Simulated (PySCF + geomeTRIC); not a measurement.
Species: [Cd(OH)(CH3)] (charge 0, multiplicity 1).

Give a relaxed geometry from TPSS-D3(BJ)/def2-SVP in PySCF + geomeTRIC.

This is not unique; one that fits is the end point of this relaxation (other conformers can exist).
Z-matrix (Å, degrees):
```
Cd
O 1 1.9889
H 2 0.9757 1 110.68
C 1 2.1053 3 162.24 2 -179.74
H 4 1.1030 1 110.04 3 94.92
H 4 1.1032 5 109.19 1 -120.89
H 4 1.1032 5 109.02 6 -118.89
```
